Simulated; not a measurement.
Computed order of ionisation of berkelium. At each step one electron was removed from each of the four highest sub-shells of the ion before, moves of one valence electron (up to charge 6) and the configuration listed by NIST were tried, and the lowest configuration was kept. Method: scalar-relativistic Kohn-Sham, LDA (Slater exchange, Perdew-Wang correlation), spin-polarised, spherical densities, finite nucleus; Fermi nuclear charge, rms radius of each element as measured or else 0.836 A^(1/3) + 0.57 fm; computed with a radial shooting solver on a logarithmic mesh with Libxc functionals. Open shells are filled with parallel spins first.

species  lowest configuration found      NIST configuration  margin to the next tried (eV)  IE (eV)  NIST IE (eV)       kind
Bk                     [Rn] 5f9 7s2                    same                          2.082    6.420         6.198       exp.
Bk+                    [Rn] 5f9 7s1                    same                          1.393   12.716          11.9  semi-emp.
Bk2+                       [Rn] 5f9                    same                          2.250   23.121          21.6  semi-emp.
Bk3+                       [Rn] 5f8                    same                          7.083   37.651          36.0  semi-emp.
Bk4+                       [Rn] 5f7                    same                         15.441   57.901            56     theory
Bk5+                       [Rn] 5f6                    same                         11.585   75.408            70     theory
Bk6+                       [Rn] 5f5                    same                          9.319   93.916            90     theory
Bk7+                       [Rn] 5f4                    same                          6.789   113.33           114     theory
Bk8+                       [Rn] 5f3  differs (not computed)                          4.022   133.58           130     theory
Bk9+                       [Rn] 5f2  differs (not computed)                          1.046   152.49           147     theory
Bk10+                  [Hg] 5f2 6p5  differs (not computed)                          2.119   168.11           171     theory
Bk11+                  [Hg] 5f2 6p4  differs (not computed)                          4.924   183.80           195     theory
Bk12+                  [Hg] 5f2 6p3  differs (not computed)                          8.070   204.38           218     theory
Bk13+                  [Hg] 5f2 6p2                    same                          6.722   221.07           240     theory

Reference values: NIST Atomic Spectra Database (exp. = measured, semi-emp. = semi-empirical, theory = theoretical value adopted there). Open shells are spherical and high-spin; term and fine-structure splittings are not resolved. Spin-orbit splitting is averaged out at the scalar-relativistic level. Tried without a valid solution: [Rn] 5f10 7s1.

Beside tabulated values, note that scalar-relativistic runs lack spin-orbit coupling.

Timing: 15 timed runs behind this needed 0.23 to 3.6 s of wall time each (median 0.27 s), on one thread (processor not recorded).
